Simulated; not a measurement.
**Energy profile**

The step: CH₆OSi ([CH3][O][SiH3]) + CH₄ → CH₆Si ([CH3][SiH3]) + CH₄O ([CH3][OH]); bonds formed: Si1–C8, O2–H7; bonds broken: Si1–O2, H7–C8 (atoms numbered as in the saddle structure below).

```
atom    x (Å)    y (Å)    z (Å)
 Si1  -0.9283   0.2761   0.6956
  O2   0.7781  -0.3339   0.3503
  C3   1.1268  -1.7122   0.2846
  H4  -1.4560   1.5526   1.2629
  H5  -0.9197  -0.5697   1.9481
  H6  -1.9074  -0.4341  -0.1704
  H7   0.5857   0.3530  -0.5039
  C8  -0.2159   1.5380  -0.9683
  H9   2.2117  -1.8050   0.3272
 H10   0.7485  -2.1627  -0.6361
 H11   0.6816  -2.2156   1.1440
 H12  -1.2404   1.7309  -1.2910
 H13   0.1961   2.4570  -0.5468
 H14   0.3393   1.3258  -1.8964
```

Electronic energies by CCSD(T) at an estimated basis limit (MP2 extrapolated from triple and quadruple zeta, plus CCSD(T) − MP2 in triple zeta), on PBE0-D4/def2-TZVP structures; C₂H₁₀OSi, singlet; no counterpoise correction. Program: an electronic-structure code. Basis: def2-TZVPP and def2-QZVPP. Cores are frozen in the correlated methods. Extrapolation: Hartree–Fock as exp(−7.88 √X), correlation as X^−2.97.

Give the profile in eV, counted from the separated reactants. (Judge from chemistry; the value comes from the calculation.)

By the calculation:
```json
{"point": "separated: CH₆OSi (linked as [CH3][O][SiH3]; Si1, O2, C3, H4, H5, H6, H9, H10, H11; singlet) + CH₄ (H7, C8, H12, H13, H14; singlet)", "eV": "0.000"}
{"point": "start structure", "eV": "-0.052"}
{"point": "saddle", "eV": "2.857"}
{"point": "end structure", "eV": "0.855"}
{"point": "separated: CH₆Si (linked as [CH3][SiH3]; Si1, H4, H5, H6, C8, H12, H13, H14; singlet) + CH₄O (linked as [CH3][OH]; O2, C3, H7, H9, H10, H11; singlet)", "eV": "0.974"}
```

T1 diagnostic: at most 0.012.

For scale, one of the runs: CCSD(T)/def2-TZVPP, 275 basis functions, launched by `dft run in.yaml --threads 8 --pin off --events-out ev --progress --plain --max-ram 19148MiB`. Hardware: 8 CPU threads of an AMD EPYC 9R45, shared host. Wall time 33 s; peak host memory 7.6 GiB.
